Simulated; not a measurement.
Results at the PBE0-D4/def2-TZVP geometry: HOMO energy (ωB97M-V/def2-TZVPP) -9.18 eV; LUMO energy (B3LYP/def2-TZVPP) -1.09 eV; LUMO energy (PBE/def2-TZVPP) -1.71 eV.

Each molecule was computed in one conformer, which needn't be the lowest.

Task: Which molecule gave them?
A. `[SH][GeH3]`
B. `C[Se][Ge]([CH3])([F])[Cl]`
C. `C[CH2][GeH2][Cl]`
D. `[CH3][Ge]([OH])([OH])[OH]`

Result: B. The others give `[SH][GeH3]`: -9.51, -0.27, -0.91; `[CH3][Ge]([OH])([OH])[OH]`: -10.88, -0.14, -0.66; `C[CH2][GeH2][Cl]`: -10.46, -0.12, -0.78.

B3LYP here is the variant with VWN-RPA as its local correlation; programs differ in this.

Wall-clock times of runs on species here: PBE0-D4/def2-TZVP vibrational analysis (3 runs), 33 s to 3.3 min each. They ran on 2 to 4 threads of AMD EPYC 7R43 (where recorded). Some shared hosts; development build.
